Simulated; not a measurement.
Task: The americium ion Am14+, configuration [Hg] 6p1. All-electron calculation, scalar-relativistic Kohn-Sham, LDA (Slater exchange, VWN5 correlation), spin-polarised, spherical densities, finite nucleus; open shells are filled with parallel spins first (spin-orbit coupling, left out, can overturn this in heavy ions); Fermi nuclear charge, rms radius 5.9048 fm. Program: a radial shooting solver on a logarithmic mesh with Libxc functionals. Some entries of the table are withheld. Estimate them.

orbital,occ.,eigenvalue (eV),r(max) (bohr),<1/r> (bohr^-1)
1s up,1,-125563.9,0.007670,129.8
1s down,1,-125563.8,0.007670,129.8
2s up,1,-23980.49,0.04599,30.64
2s down,1,-23980.44,0.04599,30.64
2p up,3,-19761.39,0.03963,25.16
2p down,3,-19761.32,0.03963,25.16
3s up,1,-6308.866,0.1304,11.27
3s down,1,-6308.808,0.1304,11.27
3p up,3,-5146.157,0.1339,9.735
3p down,3,-5146.094,0.1339,9.735
3d up,5,-4181.787,0.1096,8.999
3d down,5,-4181.728,0.1096,8.999
4s up,1,-1823.445,0.2897,4.936
4s down,1,-1823.359,0.2897,4.936
4p up,3,-1443.373,0.3110,4.308
4p down,3,-1443.282,0.3110,4.308
4d up,5,-1076.989,0.3136,3.894
4d down,5,-1076.892,0.3136,3.894
4f up,7,-695.3235,0.2699,3.559
4f down,7,-695.2259,0.2699,3.559
5s up,1,-600.0988,0.5938,2.279
5s down,1,-599.8941,0.5938,2.280
5p up,3,-477.5604,0.6589,1.975
5p down,3,-477.3218,0.6589,1.976
5d up,5,-351.3447,0.7324,1.692
5d down,5,-350.9906,0.7322,1.694
6s up,1,-263.8248,1.164,1.137
6s down,1,-262.5683,1.162,1.141
5f up,0,-228.6355,0.8547,1.345
5f down,0,-227.9625,0.8528,1.351
6p up,1,-222.1266,1.312,1.000
6p down,0,-220.6731,1.310,1.002
7s up,0,(1),2.036,0.6843
7s down,0,(2),2.041,0.6801

Result: 
(1) 7s up eigenvalue (eV): -149.3697
(2) 7s down eigenvalue (eV): -148.4712

Time and hardware: the run behind this took 0.3 s of wall time on one thread (processor not recorded).
